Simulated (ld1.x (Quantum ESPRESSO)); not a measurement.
# Pseudopotential generation for krypton: RRKJ, LDA (PZ), scalar-relativistic.

The input file (ld1.x (Quantum ESPRESSO) 7.5):

```
&input
   title='Kr', zed=36., rel=1, dft='PZ', iswitch=3,
   config='[Ar] 3d10 4s2 4p6',
   nld=2, rlderiv=1.80, eminld=-4.0, emaxld=5.0, deld=0.02
 /
 &inputp
   pseudotype=2, tm=.false., lloc=0,
   nlcc=.true., rcore=0.90,
   file_pseudopw='Kr.UPF', file_wfcaegen='ae.wfc', file_wfcncgen='nc.wfc', file_beta='beta', file_chi='chi'
 /
2
4P  2  1   6.00   0.00  1.65  1.65  0.0
4S  1  0   2.00   0.00  1.10  1.10  0.0
 &test
   configts(1)='4s2 4p6'
 /
```

Command:

```bash
ld1.x < Kr.in > Kr.out
```

The program printed (shortened: banner, matrices, multipoles, cross overlaps and the repeated all-electron block are left out):

```
Program LD1 v.7.5
     --------------------------- All-electron run ----------------------------

     Kr
     scalar relativistic calculation

     atomic number is 36.00
     dft =PZ   lsd =0 sic =0 latt =0  beta=0.20 tr2=1.0E-14
     Exchange-correlation= PZ
                           (   1   1   0   0   0   0   0)
     mesh =1217 r(mesh) = 101.13751 a.u. xmin = -7.00 dx = 0.01250
     1 Ry =  13.60569312 eV, c = 137.03599908

     n l     nl                  e(Ry)          e(Ha)          e(eV)
     1 0     1S 1( 2.00)     -1038.9570      -519.4785    -14135.7296
     2 0     2S 1( 2.00)      -136.8446       -68.4223     -1861.8657
     2 1     2P 1( 6.00)      -121.1085       -60.5542     -1647.7647
     3 0     3S 1( 2.00)       -19.3353        -9.6676      -263.0696
     3 1     3P 1( 6.00)       -14.3258        -7.1629      -194.9125
     3 2     3D 1(10.00)        -6.0056        -3.0028       -81.7109
     4 0     4S 1( 2.00)        -1.7070        -0.8535       -23.2247
     4 1     4P 1( 6.00)        -0.6904        -0.3452        -9.3937

     final scf error:  7.4E-15 reached in  31 iterations

     Etot =   -5573.681959 Ry,   -2786.840979 Ha,  -75833.806297 eV

     Ekin =    5699.296934 Ry,    2849.648467 Ha,   77542.885096 eV
     Encl =  -13450.625193 Ry,   -6725.312597 Ha, -183005.078695 eV
     Eh   =    2363.642176 Ry,    1181.821088 Ha,   32158.990100 eV
     Exc  =    -185.995875 Ry,     -92.997938 Ha,   -2530.602799 eV

     normalization and overlap integrals

     s(1S/1S) =  1.000000  <r> =   0.0415  <r2> =    0.0023  r(max) =   0.0271
     s(2S/2S) =  1.000000  <r> =   0.1838  <r2> =    0.0398  r(max) =   0.1540
     s(2P/2P) =  1.000000  <r> =   0.1602  <r2> =    0.0314  r(max) =   0.1229
     s(3S/3S) =  1.000000  <r> =   0.5314  <r2> =    0.3248  r(max) =   0.4684
     s(3P/3P) =  1.000000  <r> =   0.5414  <r2> =    0.3432  r(max) =   0.4625
     s(3D/3D) =  1.000000  <r> =   0.5563  <r2> =    0.3817  r(max) =   0.4082
     s(4S/4S) =  1.000000  <r> =   1.5682  <r2> =    2.8240  r(max) =   1.3384
     s(4P/4P) =  1.000000  <r> =   1.9446  <r2> =    4.4604  r(max) =   1.5550

     ------------------------ End of All-electron run ------------------------

     --------------------- Generating NC pseudopotential ---------------------

      Generating local pot.: lloc=0, matching radius rcloc =   1.1000

      Computing core charge for nlcc:

       r > 0.91 : true rho core
       r < 0.91 : rho core = a sin(br)/r    a=  17.79  b=   2.94

      Integrated core pseudo-charge :   7.30

      Wfc   4P  rcut= 1.635  Estimated cut-off energy=       65.26 Ry
      This function has    0 nodes for 0 < r <    1.635

     ------------------- End of pseudopotential generation -------------------

     Computing logarithmic derivative in   1.79544
     Computing logarithmic derivative in   1.79544
     Computing the partial wave expansion
       no projector for channel:   0
     R is outside the sphere for l=    1 j= 0.00

     ---------------------- Testing the pseudopotential ----------------------

     Kr
     scalar relativistic calculation

     atomic number is 36.00   valence charge is  8.00
     dft =PZ   lsd =0 sic =0 latt =0  beta=0.20 tr2=1.0E-14
     mesh =1217 r(mesh) = 101.13751 xmin = -7.00 dx = 0.01250

     n l     nl             e AE (Ry)        e PS (Ry)    De AE-PS (Ry)
     1 0     4S   1( 2.00)       -1.70698       -1.70698       -0.00001
     2 1     4P   1( 6.00)       -0.69043       -0.69043        0.00000

     eps = 5.9E-15  iter = 16

     Etot =   -5573.681959 Ry,   -2786.840979 Ha,  -75833.806297 eV
     Etotps =   -50.747316 Ry,     -25.373658 Ha,    -690.452411 eV

     Ekin =      11.675048 Ry,       5.837524 Ha,     158.847123 eV
     Encl =     -72.347056 Ry,     -36.173528 Ha,    -984.331837 eV
     Ehrt =      31.240924 Ry,      15.620462 Ha,     425.054427 eV
     Ecxc =     -21.097980 Ry,     -10.548990 Ha,    -287.052642 eV
     (Ecc =     -13.487277 Ry,      -6.743639 Ha,    -183.503757 eV)
     Epseu=      -0.218253 Ry,      -0.109126 Ha,      -2.969483 eV

     ---------------------- End of pseudopotential test ----------------------
```

Note: ghost state, extra bound levels that the all-electron valence spectrum of the same l lacks: p at -17.1 eV. A true bound ghost makes a file unfit for plane-wave use.

Generation and configuration tests took about 1.1 s on one core of a shared server CPU.

Transferability test of the new file with ld1.x, input:

```
&input
   title='Kr', zed=36., rel=1, dft='PZ', iswitch=2,
   config='[Ar] 3d10 4s2 4p6'
 /
 &test
   file_pseudo='Kr.UPF', nconf=9,
   configts(1)='4s2 4p6',
   configts(2)='4s2 4p5',
   configts(3)='4s2 4p4',
   configts(4)='4s2 4p3',
   configts(5)='4s1 4p6',
   configts(6)='4s2 4p2',
   configts(7)='4s2 4p5.5',
   configts(8)='4s2 4p5', lsdts(8)=1,
   configts(9)='4s2 4p4', lsdts(9)=1
 /
```

```bash
ld1.x < Kr.test.in > Kr.test.out
```

Pseudopotential blocks of its output, shortened (energy terms left out; the distinct warnings before each block abridged to one line each):

```
     ---------------------- Testing the pseudopotential ----------------------

     n l     nl             e AE (Ry)        e PS (Ry)    De AE-PS (Ry)
     1 0     4S   1( 2.00)       -1.70698       -1.70698       -0.00001
     2 1     4P   1( 6.00)       -0.69043       -0.69043        0.00000

     eps = 1.5E-15  iter = 16

     Etot =   -5573.681959 Ry,   -2786.840979 Ha,  -75833.806297 eV
     Etotps =   -50.747317 Ry,     -25.373659 Ha,    -690.452424 eV

     ---------------------- End of pseudopotential test ----------------------

          ---------------------- Testing the pseudopotential ----------------------

     n l     nl             e AE (Ry)        e PS (Ry)    De AE-PS (Ry)
     1 0     4S   1( 2.00)       -2.51040       -2.57767        0.06727  !
     2 1     4P   1( 5.00)       -1.44795       -1.48624        0.03830  !

     eps = 3.4E-15  iter = 17

     Etot =   -5572.620914 Ry,   -2786.310457 Ha,  -75819.370050 eV
     Etotps =   -49.661954 Ry,     -24.830977 Ha,    -675.685309 eV
     dEtot_ae =       1.061045 Ry
     dEtot_ps =       1.085363 Ry,   Delta E=      -0.024318 Ry

     ---------------------- End of pseudopotential test ----------------------

          ---------------------- Testing the pseudopotential ----------------------

     n l     nl             e AE (Ry)        e PS (Ry)    De AE-PS (Ry)
     1 0     4S   1( 2.00)       -3.40078       -3.49684        0.09606  !
     2 1     4P   1( 4.00)       -2.28987       -2.33755        0.04768  !

     eps = 6.2E-15  iter = 21

     Etot =   -5570.758648 Ry,   -2785.379324 Ha,  -75794.032632 eV
     Etotps =   -47.754228 Ry,     -23.877114 Ha,    -649.729377 eV
     dEtot_ae =       2.923310 Ry
     dEtot_ps =       2.993089 Ry,   Delta E=      -0.069778 Ry

     ---------------------- End of pseudopotential test ----------------------

          ---------------------- Testing the pseudopotential ----------------------

     n l     nl             e AE (Ry)        e PS (Ry)    De AE-PS (Ry)
     1 0     4S   1( 2.00)       -4.36122       -4.46487        0.10365  !
     2 1     4P   1( 3.00)       -3.20080       -3.23540        0.03460  !

     eps = 5.3E-15  iter = 10

     Etot =   -5568.019102 Ry,   -2784.009551 Ha,  -75756.759199 eV
     Etotps =   -44.970912 Ry,     -22.485456 Ha,    -611.860423 eV
     dEtot_ae =       5.662857 Ry
     dEtot_ps =       5.776405 Ry,   Delta E=      -0.113548 Ry

     ---------------------- End of pseudopotential test ----------------------

          ---------------------- Testing the pseudopotential ----------------------

     n l     nl             e AE (Ry)        e PS (Ry)    De AE-PS (Ry)
     1 0     4S   1( 1.00)       -2.56890       -2.68052        0.11162  !
     2 1     4P   1( 6.00)       -1.49447       -1.55310        0.05862  !

     eps = 1.8E-15  iter = 22

     Etot =   -5571.552477 Ry,   -2785.776239 Ha,  -75804.833225 eV
     Etotps =   -48.552548 Ry,     -24.276274 Ha,    -660.591062 eV
     dEtot_ae =       2.129482 Ry
     dEtot_ps =       2.194770 Ry,   Delta E=      -0.065288 Ry

     ---------------------- End of pseudopotential test ----------------------

          BEWARE! Errors in PS-KS equations
     Warning: n=1, l=0 expected 0 nodes, found 1
     Warning: n=2, l=1 expected 0 nodes, found 2
     ---------------------- Testing the pseudopotential ----------------------

     n l     nl             e AE (Ry)        e PS (Ry)    De AE-PS (Ry)
     1 0     4S   1( 2.00)       -5.38059       -7.55913        2.17854  !
     2 1     4P   1( 2.00)       -4.17024       -4.12011       -0.05012  !

     eps = 6.8E-15  iter = 21

     Etot =   -5564.338758 Ry,   -2782.169379 Ha,  -75706.685574 eV
     Etotps =   -39.268585 Ry,     -19.634292 Ha,    -534.276311 eV
     dEtot_ae =       9.343201 Ry
     dEtot_ps =      11.478733 Ry,   Delta E=      -2.135532 Ry

     ---------------------- End of pseudopotential test ----------------------

          ---------------------- Testing the pseudopotential ----------------------

     n l     nl             e AE (Ry)        e PS (Ry)    De AE-PS (Ry)
     1 0     4S   1( 2.00)       -2.09635       -2.13927        0.04292  !
     2 1     4P   1( 5.50)       -1.05731       -1.08240        0.02509  !

     eps = 1.5E-15  iter = 13

     Etot =   -5573.246176 Ry,   -2786.623088 Ha,  -75827.877169 eV
     Etotps =   -50.303691 Ry,     -25.151846 Ha,    -684.416584 eV
     dEtot_ae =       0.435783 Ry
     dEtot_ps =       0.443626 Ry,   Delta E=      -0.007843 Ry

     ---------------------- End of pseudopotential test ----------------------

          ---------------------- Testing the pseudopotential ----------------------

     n l     nl             e AE (Ry)        e PS (Ry)    De AE-PS (Ry)
     1 0     4S   1( 1.00)       -2.53612       -2.60299        0.06687  !
     2 1     4P   1( 3.00)       -1.47225       -1.51180        0.03955  !
     1 0     4S   2( 1.00)       -2.48092       -2.54712        0.06620  !
     2 1     4P   2( 2.00)       -1.42019       -1.45621        0.03602  !

     eps = 4.3E-15  iter = 17

     Etot =   -5572.633909 Ry,   -2786.316955 Ha,  -75819.546853 eV
     Etotps =   -49.675837 Ry,     -24.837919 Ha,    -675.874196 eV
     dEtot_ae =       1.048050 Ry
     dEtot_ps =       1.071480 Ry,   Delta E=      -0.023430 Ry

     ---------------------- End of pseudopotential test ----------------------

          ---------------------- Testing the pseudopotential ----------------------

     n l     nl             e AE (Ry)        e PS (Ry)    De AE-PS (Ry)
     1 0     4S   1( 1.00)       -3.45477       -3.54869        0.09392  !
     2 1     4P   1( 3.00)       -2.34194       -2.39319        0.05125  !
     1 0     4S   2( 1.00)       -3.32950       -3.42301        0.09351  !
     2 1     4P   2( 1.00)       -2.22124       -2.26108        0.03984  !

     eps = 9.9E-15  iter = 20

     Etot =   -5570.818451 Ry,   -2785.409225 Ha,  -75794.846288 eV
     Etotps =   -47.819656 Ry,     -23.909828 Ha,    -650.619560 eV
     dEtot_ae =       2.863508 Ry
     dEtot_ps =       2.927661 Ry,   Delta E=      -0.064154 Ry

     ---------------------- End of pseudopotential test ----------------------
```
